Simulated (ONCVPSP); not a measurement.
**Building the ONCV potential for rubidium (LDA (Perdew-Zunger), scalar-relativistic).**

rubidium (Rb), optimised norm-conserving Vanderbilt (ONCV), made with ONCVPSP 4.0.1 (LDA (Perdew-Zunger), scalar-relativistic). Core [Ar] 3d10, reference 4s2 4p6 4d1. Waves: 4s: rc 2.00 bohr, ncon 4, nbas 8, qcut 6 1/bohr, 2 projectors, debl 2.4 Ha; 4p: rc 1.80 bohr, ncon 3, nbas 6, qcut 4.4 1/bohr, 3 projectors, debl 3.4 Ha; 4d: rc 4.00 bohr, ncon 4, nbas 7, qcut 2 1/bohr, 1 projector. Local part: polynomial inside 1.20 bohr (lpopt 5, dvloc0 1 Ha). Core correction: Teter function, fcfact 4.25, rcfact 1.4.

Calculated quality:

* Cutoffs needed: 12 Ha and 28 Ha (the cutoffs (Ha) at which the residual kinetic energy of the hardest occupied pseudo-wave falls to 1 and 0.1 mHa per electron)
* Ghost test: ghosts flagged at negative energy: d at -83.0 eV; GHOST(+) flagged for s at 123.6 eV; a true bound ghost makes a file unfit for plane-wave use
* Configuration tests: 1 of 4 tests not solved or not reliable
* rms error of d²Exc/dni dnj: 3.93 mHa without and 0.29 mHa with the model core

Generation and tests took about 2.7 s on one core of a shared server CPU.
